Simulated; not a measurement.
Reactions of C$_{3}$H$_{7}$NSe (`CC(=N)C[SeH]`).

Program: an electronic-structure code. Geometries: PBE0-D4/def2-TZVP. ΔE: electronic, gas phase. CCSD(T)/CBS is the MP2 limit (def2-TZVPP, def2-QZVPP) plus CCSD(T) − MP2 in def2-TZVPP, frozen cores. This one scheme is used for every species. Triplets are unrestricted, without spin–orbit coupling. For Se outer-core shells are correlated without core-valence functions, which leaves a few kJ/mol of doubt a bond. Scalar relativity is left out up to krypton. Each species was taken in one conformer, which may not be the lowest.

(1) Order these by ΔE at CCSD(T)/CBS, lowest first. (Estimate.)
A. `CC(=N)C[SeH]` → `[CH2]` (triplet) + `CC(=N)[SeH]`
B. `CC(=N)C[SeH]` + `O[SiH2][SiH2]F` → `O[SiH2][SiH2][SeH]` + `CC(=N)CF`
C. `CC(=N)C[SeH]` + `NB(Cl)CO` → `NB([SeH])CO` + `CC(=N)CCl`
D. `CC(=N)C[SeH]` + CH₃SH → `CSC[SeH]` + `CC=N`
E. `CC(=N)C[SeH]` + `C1CO1` → `[SeH]C1CO1` + `CC(C)=N`
F. `CC(=N)C[SeH]` + `ClBCl` → `ClB(Cl)[SeH]` + `CC(C)=N`
G. `CC(=N)C[SeH]` + `N=CO` → `N=COC[SeH]` + `CC=N`
H. `CC(=N)C[SeH]` + `C=C[SiH2]O` → `O[SiH2]/C=C/[SeH]` + `CC(C)=N`

Largest T1 diagnostic: 0.014, for `N=CO`.

## Answers

(1) F (-108.4 kJ/mol), H (-14.2 kJ/mol), E (-0.9 kJ/mol), D (+21.6 kJ/mol), C (+50.8 kJ/mol), G (+84.1 kJ/mol), B (+92.2 kJ/mol), A (+432.2 kJ/mol).

Wall-clock times of runs on species here (3 to 12 atoms): PBE0-D4/def2-TZVPP single point (21 runs), 0.35 to 7 s each on 2 to 4 threads; CCSD(T)/def2-TZVPP single point (21 runs), 1 s to 8.7 min each on 2 to 4 threads, plus one NVIDIA H100 GPU for 2 of the runs. They ran on various AMD EPYC, Arm Neoverse and Intel Xeon processors (where recorded). Some hosts and some GPUs were shared, and the program was a development build.
